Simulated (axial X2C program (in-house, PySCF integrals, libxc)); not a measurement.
## What spin–orbit coupling does to RgF

Computed with an in-house all-electron X2C program for linear molecules (integrals from PySCF). Spin-free means the one-electron spin-free X2C Hamiltonian; two-component (2c) means X2C with spin–orbit coupling and atomic mean-field two-electron Coulomb and Gaunt terms, so the difference of the two also holds small scalar two-electron terms. Basis: Rg dyall-cv3z [14s16p12d8f4g], F dyall-av3z [7s6p3d2f] (cores contracted in-house); Gaussian nuclei, density fitting, unrestricted open shells. Masses: Rg 282 u (mass number), F 18.998 u.

Spin-free state: M_S = 0, Λ = 0 (closed shell); fragments Rg + F.

```csv
level,Re (Å),ωe (cm⁻¹),De (eV),μ (D)
PBE0,1.876,725.7,2.321,-1.95
HF,1.862,776.7,0.298,-2.80
PBE50,1.856,768.6,1.931,-2.24
```

Dipoles are positive if F is the positive end.

Two-component determinant lowest at the distance of the search:

Ω = 0 (closed shell); fragments Rg + F.

```
level  Re (Å)  ωe (cm⁻¹)  De (eV)  μ (D)
 PBE0   1.896      663.3    2.308  -1.70
   HF   1.880      711.0    0.354  -2.34
PBE50   1.871      712.1    1.913  -1.90
```

Q: From the two tables, how do the constants change at the PBE0 level (2c against spin-free)?

A: At the PBE0 level Re goes up by 0.020 Å and ωe drops by 62.4 cm⁻¹; De is not compared, since the atomic limits differ or miss part of their spin–orbit lowering.

Occupations by symmetry block were frozen at the best pattern of an incomplete PBE0 search. The closed shell is kept restricted, so the energy runs too high when the bond is stretched far. Dissociation energies refer to the lowest single-determinant-based atoms at the same level and basis. In 2c an atomic determinant is not the ground J level, so De misses part of the atomic spin–orbit lowering. This holds for PBE0, PBE50. Without a current term, density functionals place determinants with orbital angular momentum somewhat too high.

Cost: 6 timed runs behind this (inputs of 2 atoms) took 5 to 14 s of wall time each (median 9.3 s), on one thread of Intel Xeon at 2.3 GHz. The hosts were shared, so the times are rough.
